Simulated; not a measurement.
Task: The table gives one normalised radial function P(r) = r R(r) (large component) of No75+ in [Ar] 3d9 (r in bohr). Method: Dirac Kohn-Sham, PBEsol, spin-unpolarised, spherical densities, point nucleus; open shells fill j = l - 1/2 first; computed with a radial shooting solver on a logarithmic mesh with Libxc functionals.

r          P
0.001298  0.0492
0.001802  0.0882
0.002481  0.1544
0.003444  0.2706
0.004743  0.4593
0.006531  0.7610
0.009067  1.2336
0.01249   1.8870
0.01733   2.7334
0.02387   3.5972
0.03314   4.2184
0.04563   4.1882
0.06284   3.3411
0.08724   1.9463
0.1201    0.7625
0.1668    0.1643
0.2297    0.0171
0.3188    0.0006
0.4391    0.0000

Which n and l does it have? It may be an empty orbital.

Result: n = 2, l = 1: the number of nodes gives n - l - 1 = 0, the rise at small r points to l (this Dirac orbital starts as r^gamma with gamma = sqrt((l + 1)^2 - (Z/c)^2) = 1.86; the j = 3/2 orbital of l + 1 starts with the same power, but with a smaller coefficient, and then steepens), and the extent must fit the shell. The curve is that of 2p3/2; the two j differ most near the nucleus, where j = l - 1/2 has the larger amplitude, and in heavy atoms j = l - 1/2 is also the more compact. 2p3/2: eigenvalue -27136 eV, 0 radial nodes, <r> = 0.0495 bohr, 90 % of the charge inside 0.0805 bohr.

The run behind this took 0.08 s of wall time on one thread (processor not recorded).
